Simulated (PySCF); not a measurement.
C5H5Tl, charge -1, doublet, geometry from GFN2-xTB (such geometries of metal compounds can be far from the true shape) (a state made from the parent by changing its charge; the spin is typed, not shown lowest) (core potentials on Tl) (in this run its highest filled SCF level lies above zero, so its values depend strongly on the basis, on diffuse functions most of all); B3LYP/def2-SVP (PySCF).

Input for PySCF:
```python
from pyscf import gto, scf, dft

mol = gto.Mole()
mol.atom = '''
    Tl    0.499557    0.054329   -0.463854
    C    -0.570768   -1.210315    1.334609
    C    -1.770671   -1.013481    0.538046
    C    -2.045375    0.329748    0.399524
    C    -1.049261    1.129386    1.093325
    C    -0.109956    0.163419    1.802709
    H    -0.516387   -2.067958    2.009170
    H    -2.396079   -1.822619    0.171644
    H    -2.920849    0.743365   -0.092976
    H    -1.359546    2.054860    1.584000
    H     0.004970    0.299161    2.891068
'''
mol.basis = 'def2-svp'
mol.ecp = {'Tl': 'def2-svp'}
mol.charge = -1
mol.spin = 1
mol.verbose = 4
mol.build()

mf = dft.UKS(mol)
mf.xc = 'b3lyp'
mf.kernel()
```

The log (banner, timings and long lists left out):

```
PySCF version 2.14.0

[INPUT] verbose = 4
[INPUT] num. atoms = 11
[INPUT] num. electrons = 57
[INPUT] charge = -1
[INPUT] spin (= nelec alpha-beta = 2S) = 1
[INPUT] symmetry False subgroup None
[INPUT] Mole.unit = angstrom
[INPUT] Symbol           X                Y                Z      unit          X                Y                Z       unit  Magmom
[INPUT]  1 Tl     0.499557000000   0.054329000000  -0.463854000000 AA    0.944025913609   0.102666930621  -0.876557021784 Bohr   0.0
[INPUT]  2 C     -0.570768000000  -1.210315000000   1.334609000000 AA   -1.078595200666  -2.287163874453   2.522045493380 Bohr   0.0
[INPUT]  3 C     -1.770671000000  -1.013481000000   0.538046000000 AA   -3.346083246710  -1.915201522450   1.016759582418 Bohr   0.0
[INPUT]  4 C     -2.045375000000   0.329748000000   0.399524000000 AA   -3.865198572032   0.623133410123   0.754990940191 Bohr   0.0
[INPUT]  5 C     -1.049261000000   1.129386000000   1.093325000000 AA   -1.982815923187   2.134230228918   2.066084815140 Bohr   0.0
[INPUT]  6 C     -0.109956000000   0.163419000000   1.802709000000 AA   -0.207786725753   0.308817153550   3.406626292289 Bohr   0.0
[INPUT]  7 H     -0.516387000000  -2.067958000000   2.009170000000 AA   -0.975830004286  -3.907874257103   3.796781037692 Bohr   0.0
[INPUT]  8 H     -2.396079000000  -1.822619000000   0.171644000000 AA   -4.527933082822  -3.444250739429   0.324360150925 Bohr   0.0
[INPUT]  9 H     -2.920849000000   0.743365000000  -0.092976000000 AA   -5.519604661210   1.404756260587  -0.175699176158 Bohr   0.0
[INPUT] 10 H     -1.359546000000   2.054860000000   1.584000000000 AA   -2.569169593748   3.883122624324   2.993326181311 Bohr   0.0
[INPUT] 11 H      0.004970000000   0.299161000000   2.891068000000 AA    0.009391938839   0.565332357151   5.463326727494 Bohr   0.0

nuclear repulsion = 293.569272383874
number of shells = 55
number of NR pGTOs = 216
number of NR cGTOs = 121
basis = def2-svp
ecp = {'Tl': 'def2-svp'}

******** <class 'pyscf.dft.uks.UKS'> ********
method = UKS
initial guess = minao
damping factor = 0
level_shift factor = 0
DIIS = <class 'pyscf.scf.diis.CDIIS'>
diis_start_cycle = 1
diis_space = 8
diis_damp = 0
SCF conv_tol = 1e-09
SCF conv_tol_grad = None
SCF max_cycles = 50
direct_scf = True
direct_scf_tol = 1e-13
number electrons alpha = 29  beta = 28
XC library pyscf.dft.libxc version 7.1.2
    S. Lehtola, C. Steigemann, M. J. T. Oliveira, and M. A. L. Marques,  SoftwareX 7, 1–5 (2018)
XC functionals = b3lyp
    P. J. Stephens, F. J. Devlin, C. F. Chabalowski, and M. J. Frisch,  J. Phys. Chem. 98, 11623 (1994)
radial grids:
    Treutler-Ahlrichs [JCP 102, 346 (1995); DOI:10.1063/1.469408] (M4) radial grids

becke partition: Becke, JCP 88, 2547 (1988); DOI:10.1063/1.454033
pruning grids: <function nwchem_prune>
grids dens level: 3
symmetrized grids: False
atomic radii adjust function: <function treutler_atomic_radii_adjust>
small_rho_cutoff = 0
Set gradient conv threshold to 3.16228e-05
tot grids = 142560
init E= -344.555279942112

cycle= 1 E= -364.505455967574  delta_E=  -20  |g|=  1.4  |ddm|= 9.26
cycle= 2 E= -324.436222406379  delta_E= 40.1  |g|= 4.63  |ddm|= 38.2
cycle= 3 E= -365.331405767604  delta_E= -40.9  |g|= 0.816  |ddm|= 38.1
cycle= 4 E= -365.509185272204  delta_E= -0.178  |g|= 0.767  |ddm|= 2.44
cycle= 5 E= -365.855863662883  delta_E= -0.347  |g|=  0.2  |ddm|= 1.69
cycle= 6 E= -365.860083659074  delta_E= -0.00422  |g|= 0.188  |ddm|= 0.768
cycle= 7 E= -365.880597711858  delta_E= -0.0205  |g|= 0.024  |ddm|= 0.362
cycle= 8 E= -365.881077653227  delta_E= -0.00048  |g|= 0.0122  |ddm|= 0.0916
cycle= 9 E= -365.881183754862  delta_E= -0.000106  |g|= 0.00649  |ddm|= 0.0492
cycle= 10 E= -365.881230082158  delta_E= -4.63e-05  |g|= 0.00348  |ddm|= 0.0256
cycle= 11 E= -365.881256777574  delta_E= -2.67e-05  |g|= 0.00157  |ddm|= 0.038
cycle= 12 E= -365.881261889192  delta_E= -5.11e-06  |g|= 0.000355  |ddm|= 0.0178
cycle= 13 E= -365.881262281836  delta_E= -3.93e-07  |g|= 0.000253  |ddm|= 0.004
cycle= 14 E= -365.881262446936  delta_E= -1.65e-07  |g|= 0.00012  |ddm|= 0.00292
cycle= 15 E= -365.88126247542  delta_E= -2.85e-08  |g|= 6.23e-05  |ddm|= 0.00116
cycle= 16 E= -365.881262482259  delta_E= -6.84e-09  |g|= 4.44e-05  |ddm|= 0.000797
cycle= 17 E= -365.88126248395  delta_E= -1.69e-09  |g|= 1.45e-05  |ddm|= 0.000186
cycle= 18 E= -365.881262483969  delta_E= -1.93e-11  |g|= 1.21e-05  |ddm|= 8.12e-05
Extra cycle  E= -365.881262483705  delta_E= 2.64e-10  |g|= 2.48e-05  |ddm|= 5.46e-05
converged SCF energy = -365.881262483705  <S^2> = 0.75766375  2S+1 = 2.0076491
```
